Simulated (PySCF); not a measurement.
In(Cl)2(Me)(OH2) (CH5Cl2InO), SMILES O.[CH3][In]([Cl])[Cl] (of its parts, which are bonded in the computed structure), neutral, multiplicity 1.

Geometry optimised at B3LYP-D3(BJ)/def2-SVP. The structure was generated by enumeration; whether it is a known compound was not checked. The def2 effective core potentials stand for the cores of In; spin–orbit coupling is left out.

Two levels are set side by side: TDA-PBE/def2-SVPD (PySCF) and TDA-ωB97X/def2-SVPD (PySCF). Vertical, same geometry. The lowest singlet is HOMO−1→LUMO 97 % with PBE and HOMO−1→LUMO 79 % with the other functional; states are paired by order. Differences are taken from unrounded values.

```csv
quantity,TDA-PBE
lowest singlet excitation (eV),4.98
lowest triplet excitation (TDA) (eV),4.55
first bright state (f over 0.05) (eV),5.11
its oscillator strength,0.07
```

These are the TDA-PBE values. What does TDA-ωB97X give? (Estimate from the structure and the level; the computed values follow.)


```tsv
quantity	TDA-ωB97X	TDA-PBE minus TDA-ωB97X
lowest singlet excitation (eV)	6.48	-1.50
lowest triplet excitation (TDA) (eV)	5.49	-0.94
first bright state (f over 0.05) (eV)	6.54	-1.43
its oscillator strength	0.22	-0.15
```

A lower first singlet is the usual sign of a functional without exact exchange. Differences between two approximate levels are no errors against the true value.

Rough cost on one machine, each run with all the roots and properties that it gave: TDA-ωB97X against TDA-PBE about 4 times.
